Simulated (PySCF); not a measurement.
## Lr⁷⁰⁺: ionisation energy

Lr⁷⁰⁺ [Ar] 3d10 4s2 4p3 (4S) → Lr⁷¹⁺ [Ar] 3d10 4s2 4p2 (3P), as a difference of total energies. Calculation: PySCF 2.14, in an uncontracted even-tempered set (17 s from 13 bohr⁻², ratio 2.5; 14 p from 17 bohr⁻², ratio 2.5; 7 d from 30 bohr⁻², ratio 2.5; 4 f from 77 bohr⁻², ratio 2.7; 4 g from 110 bohr⁻², ratio 2.7); scalar relativity by spin-free X2C-1e. Correlated levels: outer shells: [Ne] frozen; virtual orbitals above 40 to 60 times the deepest correlated orbital energy dropped. The calculations carry no spin-orbit coupling.

```
                method  ionisation energy (eV)
                   UHF                  5426.5
                   LDA                  5427.4
                   PBE                  5426.9
                  PBE0                  5427.2
                r2SCAN                  5428.3
                 M06-L                  5426.3
                 B3LYP                  5427.8
    MP2 (outer shells)                  5427.7
SCS-MP2 (outer shells)                  5427.4
```

Spin-orbit coupling is strong in these open shells (close to jj coupling). The scalar numbers leave it out and a first-order estimate fails, so it can dominate the gap to the real levels.

Breit and QED terms and the two-electron picture change are absent.

For comparison: 5250 ± 60 eV (theoretical estimate listed by NIST; NIST Atomic Spectra Database, ionization energies).
